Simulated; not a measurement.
`C[O][Al]([CH3])[F]` → `C[O][AlH][CH2]F`  (isomerisation)

Isolated molecules relaxed with PBE0-D4/def2-TZVP; ΔE leaves out vibrations. CCSD(T)/CBS adds triple-zeta CCSD(T) − MP2 to the extrapolated MP2 energy (def2 sets, frozen cores). Functionals use def2-TZVPP. Each species was taken in one conformer, which may not be the lowest.

```
             level  ΔE (kJ/mol)
            r2SCAN        314.8
              PBE0        306.0
CCSD(T)/def2-TZVPP        315.7
     HF/def2-QZVPP        311.0
```

Task: What does CCSD(T)/CBS give? (An estimate is asked.)

Result: The calculation gave: +318.8 kJ/mol. The listed levels differ from it by -4.0, -12.8, -3.1, -7.8 kJ/mol.

Largest T1 diagnostic among the species: 0.012.

From PBE to PBE0 (25 % exact exchange), in def2-TZVPP and without D4, ΔE moves by +7.0 kJ/mol. In def2-TZVPP, CCSD(T) changes the Hartree–Fock value by +6.6 kJ/mol (the triples alone add −0.6 kJ/mol) and MP2 changes it by +20.4 kJ/mol.

CCSD(T)/CBS has its own doubt, a few kJ/mol and more with outer-core shells, so smaller differences from it don't rank the levels.

Wall-clock times of runs on species here (11 atoms): PBE0-D4/def2-TZVPP single point (2 runs), 1.9 to 4.3 s each; CCSD(T)/def2-TZVPP single point (2 runs), 1.8 to 3.8 min each. They ran on 4 threads of Arm Neoverse N1 or Arm Neoverse V2. The hosts were shared, and the program was a development build.
